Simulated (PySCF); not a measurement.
## Magnetisability: SMILES N#C[C@H]1C=CCC1, C$_{6}$H$_{7}$N

Molfile (atoms numbered from 1):
```
C6H7N
     RDKit          3D

 14 14  0  0  0  0  0  0  0  0999 V2000
    2.8900   -0.7516    0.7058 N   0  0  0  0  0  0  0  0  0  0  0  0
    2.0083   -0.3147    0.1235 C   0  0  0  0  0  0  0  0  0  0  0  0
    0.8760    0.2296   -0.5899 C   0  0  1  0  0  0  0  0  0  0  0  0
   -0.0399   -0.8979   -1.0050 C   0  0  0  0  0  0  0  0  0  0  0  0
   -1.1373   -0.9267   -0.2703 C   0  0  0  0  0  0  0  0  0  0  0  0
   -1.1699    0.1668    0.7545 C   0  0  0  0  0  0  0  0  0  0  0  0
   -0.0102    1.0880    0.3425 C   0  0  0  0  0  0  0  0  0  0  0  0
    1.2568    0.7975   -1.4453 H   0  0  0  0  0  0  0  0  0  0  0  0
    0.2397   -1.5830   -1.7855 H   0  0  0  0  0  0  0  0  0  0  0  0
   -1.9340   -1.6452   -0.3527 H   0  0  0  0  0  0  0  0  0  0  0  0
   -1.0112   -0.2576    1.7497 H   0  0  0  0  0  0  0  0  0  0  0  0
   -2.1265    0.6903    0.7667 H   0  0  0  0  0  0  0  0  0  0  0  0
   -0.3915    1.9435   -0.2157 H   0  0  0  0  0  0  0  0  0  0  0  0
    0.5492    1.4606    1.1994 H   0  0  0  0  0  0  0  0  0  0  0  0
  1  2  3  0
  2  3  1  0
  3  4  1  0
  4  5  2  0
  5  6  1  0
  6  7  1  0
  7  3  1  0
  3  8  1  6
  4  9  1  0
  5 10  1  0
  6 11  1  0
  6 12  1  0
  7 13  1  0
  7 14  1  0
M  END
```

Level of theory: PySCF, GIAO PBE0/pcSseg-1 magnetisability, rotational g tensor and spin-rotation constants, non-relativistic, gas phase. Geometry: GFN2-xTB.

(1) How diamagnetic is it, and how anisotropic?

(2) Split it along the inertial axes a, b, c into diamagnetic and paramagnetic parts about the centre of mass, with the quadrupole moment.

(3) And the rotational g tensor?

## Answers

(1) Isotropic -1014 × 10⁻³⁰ J/T², or -61.0 × 10⁻⁶ cm³/mol; principal values -1195, -934, -912 × 10⁻³⁰ J/T², anisotropy 273 × 10⁻³⁰ J/T² (root of half the summed squared differences of the principal values). The susceptibility is in cgs units.

(2) 
| axis | χ (10⁻⁶ cm³/mol) | diamagnetic (10⁻⁶ cm³/mol) | paramagnetic (10⁻⁶ cm³/mol) | summed x² of all electrons (Å²) | quadrupole Θ (D Å) |
| --- | --- | --- | --- | --- | --- |
| a | -64.2 | -323.0 | 258.8 | 118.2 | -10.35 |
| b | -55.0 | -622.2 | 567.2 | 47.7 | +6.50 |
| c | -63.9 | -703.8 | 640.0 | 28.4 | +3.85 |

Anisotropies 2χaa − χbb − χcc = -9.6 and 2χbb − χaa − χcc = +18.0 × 10⁻⁶ cm³/mol. Θ is traceless in Buckingham's convention.

(3) 
| axis | rotational constant (GHz) | g | nuclear part | electronic part |
| --- | --- | --- | --- | --- |
| a | 5.3584 | -0.0182 | 0.6332 | -0.6515 |
| b | 2.1880 | -0.0271 | 0.5559 | -0.5830 |
| c | 1.9164 | -0.0144 | 0.5618 | -0.5762 |

Asymmetric top; isotopes 12C, 1H, 14N; no vibrational averaging.

The PySCF run behind this (14 atoms in its input) took 18 s of wall time on one thread of Arm Neoverse V1, with a peak memory of 0.76 GiB. The host was shared, so the time is rough.
